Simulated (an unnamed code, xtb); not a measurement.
**Relative energy of two isomers of C7H6**

Structure X: `C#CC1=CCC=C1`, a singlet. Structure Y: `C#CC1=CC=CC1`, a singlet. Both are isolated molecules in the gas phase, relaxed with r2SCAN-D4/def2-SVP.

X (Å):

```xyz
13

C    -2.7377   -0.8906   -1.4345
C    -1.6810   -0.3250   -1.2147
C    -0.4327    0.3041   -0.9660
C    -0.2230    1.6019   -0.5885
C     1.2452    1.8343   -0.4387
C     1.8571    0.5090   -0.7768
C     0.8757   -0.3707   -1.0810
H    -3.6733   -1.3820   -1.6264
H    -0.9969    2.3525   -0.4215
H     1.6072    2.6429   -1.1048
H     1.5100    2.1672    0.5849
H     2.9303    0.3096   -0.7713
H     0.9932   -1.4171   -1.3691
```

Y (Å):

| atom | x (Å) | y (Å) | z (Å) |
| --- | --- | --- | --- |
| C | -2.6064 | -0.7814 | -1.6571 |
| C | -1.5892 | -0.2133 | -1.2922 |
| C | -0.3933 | 0.4210 | -0.8965 |
| C | -0.2306 | 1.4013 | 0.0488 |
| C | 1.1746 | 1.7642 | 0.1325 |
| C | 1.8892 | 1.0196 | -0.7516 |
| C | 0.9622 | 0.1026 | -1.4831 |
| H | -3.5080 | -1.2741 | -1.9696 |
| H | -1.0345 | 1.8386 | 0.6441 |
| H | 1.5773 | 2.5218 | 0.8085 |
| H | 2.9666 | 1.0635 | -0.9214 |
| H | 0.9770 | 0.2690 | -2.5770 |
| H | 1.2216 | -0.9639 | -1.3420 |

Q: Estimate E(Y) − E(X) at the level CCSD(T)/def2-SVP + ΔMP2/def2-TZVPP.

A: Calculated at CCSD(T)/def2-SVP + ΔMP2/def2-TZVPP: E(Y) − E(X) = −4.87 kJ/mol, so structure Y lies lower.

The same difference at several levels:

```csv
level,geometry,E(Y) − E(X) (kJ/mol),departure from the last row (kJ/mol),"job, with rough time for the two"
GFN2-xTB,GFN2-xTB,−7.68,−2.81,optimisation
HF/STO-3G,GFN2-xTB,−2.62,+2.25,"single point, 0.88 s"
r2SCAN-D4/def2-SVP//GFN2-xTB,GFN2-xTB,−10.42,−5.56,"single point, 4.1 s"
r2SCAN-D4/def2-SVP,r2SCAN-D4/def2-SVP,−10.27,−5.40,"optimisation, 29 s"
HF/def2-SVP,r2SCAN-D4/def2-SVP,−3.40,+1.47,part of the CCSD(T) run
MP2/def2-SVP,r2SCAN-D4/def2-SVP,−6.29,−1.43,part of the CCSD(T) run
CCSD(T)/def2-SVP,r2SCAN-D4/def2-SVP,−4.67,+0.19,single point
CCSD(T)/def2-SVP + ΔMP2/def2-TZVPP,r2SCAN-D4/def2-SVP,−4.87,,"single point, 73 s"
```

As drawn, both hold the same kinds of bond in the same numbers.

None of the levels shown reverses the order. The largest departure from CCSD(T)/def2-SVP + ΔMP2/def2-TZVPP is that of r2SCAN-D4/def2-SVP//GFN2-xTB, 5.56 kJ/mol. The last row adds to CCSD(T) the change of the MP2 difference between the two basis sets, here −0.19 kJ/mol.

With thermal terms from frequencies at re-optimised GFN2-xTB minima (ideal gas, soft modes damped towards free rotors, one conformer each, 298.15 K, 1 atm): the zero-point term adds +0.18 kJ/mol; ΔH is −4.68 and ΔG −4.69 kJ/mol.

The correlated steps freeze 7 core orbitals. Programs: unnamed code, xtb 6.7.1; the last row on 2 threads of Intel(R) Xeon(R) Processor @ 2.70GHz on a shared host.
